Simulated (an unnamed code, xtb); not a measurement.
One start, two levels: ethylmethylamine (intended: SMILES CCNC), torsions set: C1-C2-N3-C4 = 60 deg, C2-N3-C4-H11 = 60 deg.

```xyz
13

C      0.2951    -1.2406     0.6307
C      0.4970    -0.5575    -0.7142
N     -0.4804     0.5002    -0.8976
C     -0.4003     1.5270     0.1179
H     -0.7180    -1.6277     0.6995
H      0.9977    -2.0613     0.7458
H      0.4498    -0.5344     1.4445
H      1.5356    -0.1835    -0.7906
H      0.3471    -1.2809    -1.5230
H     -1.4136     0.0952    -0.9010
H      0.5897     1.9790     0.0907
H     -0.5436     1.0631     1.0945
H     -1.1566     2.3216     0.0025
```
Charge 0, spin multiplicity 1.

With GFN2-xTB (xtb) the first stationary point (minimum) lies 14.84 kJ/mol below the start; the intended bonds are there; point group C1.

What does PBE0-D3(BJ)/def2-TZVP, restricted (unnamed code) give from the same start?

The same connectivity: the first stationary point (minimum) lies 14.43 kJ/mol below the start; the intended bonds are there; point group C1.
Bond lengths (Å): C1–C2 1.524, C1–H5 1.094, C1–H6 1.093, C1–H7 1.092, C2–N3 1.450, C2–H8 1.096, C2–H9 1.095, N3–C4 1.446, N3–H10 1.012, C4–H11 1.094, C4–H12 1.101, C4–H13 1.092; angles (°): C2–C1–H5 110.9, C2–C1–H6 110.7, C2–C1–H7 111.9, H5–C1–H6 107.7, H5–C1–H7 107.9, H6–C1–H7 107.5, C1–C2–N3 116.4, C1–C2–H8 109.5, C1–C2–H9 109.3, N3–C2–H8 107.4, N3–C2–H9 107.6, H8–C2–H9 106.1, C2–N3–C4 114.8, C2–N3–H10 109.9 (the first ones only). PBE0-D3(BJ): Another start of this set ends 4.96 kJ/mol lower at this level (same bonds; that end against this one: another conformation, C–C–N–C torsions 177° against 64°; C1). Bonds are judged by distance (1.2 times the sum of covalent radii, 1.32 for bridging hydrogen, 1.5 where pieces are held stiffly; atoms across a flat four-ring of two O, N, S or halogen bridges, and doubly bridged s-block atoms, are not joined).
